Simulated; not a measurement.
Question: These are the eigenvalues of the occupied orbitals of an atom or ion with whole-number occupations (hartree). All-electron calculation, Dirac Kohn-Sham, LDA (Slater exchange, Perdew-Wang correlation), spin-unpolarised, spherical densities, point nucleus. Program: a radial shooting solver on a logarithmic mesh with Libxc functionals.

| orbital | eigenvalue |
|---|---|
| 1s1/2 | -6095.300 |
| 2s1/2 | -1207.388 |
| 2p1/2 | -1168.280 |
| 2p3/2 | -874.7316 |
| 3s1/2 | -319.0985 |
| 3p1/2 | -301.5838 |
| 3p3/2 | -231.4774 |
| 3d3/2 | -205.8519 |
| 3d5/2 | -193.1135 |
| 4s1/2 | -89.05924 |
| 4p1/2 | -80.91413 |
| 4p3/2 | -61.38230 |
| 4d3/2 | -49.14639 |
| 4d5/2 | -45.83078 |
| 4f5/2 | -29.70533 |
| 4f7/2 | -28.75365 |
| 5s1/2 | -22.75533 |
| 5p1/2 | -19.28831 |
| 5p3/2 | -13.93133 |
| 5d3/2 | -9.01828 |
| 5d5/2 | -8.24379 |
| 6s1/2 | -4.83371 |
| 6p1/2 | -3.71292 |
| 6p3/2 | -2.75783 |
| 5f5/2 | -2.65136 |
| 5f7/2 | -2.51426 |
| 6d3/2 | -1.53522 |
| 6d5/2 | -1.45653 |

Which element is it, and in what charge state? The configuration may be excited. Open shells, if any, are shared by 2j + 1.

Answer: Z = 106, seaborgium, charge +4: Sg4+ in [Rn] 5f14 6d2. The list shows which subshells hold electrons but not how many an open one holds; the 1s level, -6095.3 hartree, gives Z - s = 110.4 by -(Z - s)^2/2, which with screening and relativity narrows Z to a few neighbours, and the depths of the outer levels then fix element, charge and occupations together.

Cost: the run behind this took 0.34 s on one thread (processor not recorded).
